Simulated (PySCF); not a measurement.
One ligand Y is varied and pulled off as a radical: Zn(OCH3)1–Y. All species are isolated molecules in the gas phase. One relaxed conformer stands for each flexible species; it need not be the lowest. Multiplicities are imposed; where one is given, others were not computed. Strings in code marks are SMILES.

Level of theory: PBE-D3(BJ)/def2-TZVP // BP86-D3(BJ)/def2-SVP (PySCF). All candidates: neutral, multiplicity 1. 

```yaml
HOMO–LUMO gap: 4.50 eV
LUMO: -1.13 eV
HOMO: -5.63 eV
```

Task: Which member has these values?
A. [Zn(OCH3)(Cl)]
B. [Zn(OCH3)2]
C. [Zn(OCH3)(CH3)]
D. [Zn(OCH3)(NH2)]

Result: C, [Zn(OCH3)(CH3)]. The others give [Zn(OCH3)(Cl)]: 3.92 eV, -2.35 eV, -6.26 eV; [Zn(OCH3)(NH2)]: 4.17 eV, -1.63 eV, -5.80 eV; [Zn(OCH3)2]: 3.72 eV, -2.06 eV, -5.78 eV
